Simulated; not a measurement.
Input:

Input:
```yaml
crystal:
  periodic: [false, false, false]
  atoms:
    - {symbol: Ge, position_ang: [-0.00000000, -0.00000000, -1.59327959]}
    - {symbol: I, position_ang: [0.00000000, 0.00000000, 0.96198013]}
basis:
  gaussian:
    orbitals: STO-3G
magnetization: {spin_polarized: true, initial_magnetization: 1}
correlation: {method: ccsd_t, electrons: outside_noble_gas}
```

**Question.** What final total energy does it print?

**Answer.** -8902.45785 Eh (CCSD(T)/STO-3G). The basis has 45 functions.
